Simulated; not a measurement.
Reactions of CH₈N₂SSi (`CN[SiH](N)S`).

Computed with an electronic-structure code on PBE0-D4/def2-TZVP structures; ΔE is electronic, products minus reactants. CBS: MP2 limit from def2 TZ/QZ plus the TZ coupled-cluster correction, frozen cores. This one scheme is used for every species. Functionals use def2-TZVPP. For Br, Ga outer-core shells are correlated without core-valence functions, which leaves a few kJ/mol of doubt a bond. Scalar relativity is left out up to krypton. Each species was taken in one conformer, which may not be the lowest. Close contacts that the SMILES don't draw, and that count in the energies: S···Ga 2.77 Å in `[F][GaH][CH2]S`.

| reaction | MP2/CBS(def2) (kJ/mol) | r2SCAN-D4 (kJ/mol) | PBE-D4 (kJ/mol) | ωB97M-V (kJ/mol) | CCSD(T)/CBS(def2) (kJ/mol) |
| --- | --- | --- | --- | --- | --- |
| `CN[SiH](N)S` + `F[CH2][GaH][F]` → `CN[SiH](N)F` + `[F][GaH][CH2]S` | -167 | -151 | -138 | -150 | -159 |
| `CN[SiH](N)S` + CH₄ → `CN[SiH](C)S` + NH₃ | 72 | 72 | 66 | 71 | 70 |
| `CN[SiH](N)S` → `CNN` + `[SiH]S` | 482 | 457 | 421 | 441 | 452 |
| `CN[SiH](N)S` + `ClBBr` → `N[SiH](S)Cl` + `CNBBr` | -104 | -104 | -103 | -105 | -102 |
| `CN[SiH](N)S` + SiH₄ → `CN[SiH](N)[SiH3]` + H₂S | 94 | 82 | 72 | 88 | 84 |
| `CN[SiH](N)S` + SiH₄ → `N[SiH]([SiH3])S` + CH₃NH₂ | 84 | 73 | 59 | 82 | 77 |

Largest T1 diagnostic: 0.016, for `[SiH]S`.

Wall-clock times of runs on species here: PBE0-D4/def2-TZVP vibrational analysis (15 runs), 1.7 s to 4.4 min each. They ran on 2 to 4 threads of various AMD EPYC, Arm Neoverse and Intel Xeon processors (where recorded). Some shared hosts; development build.
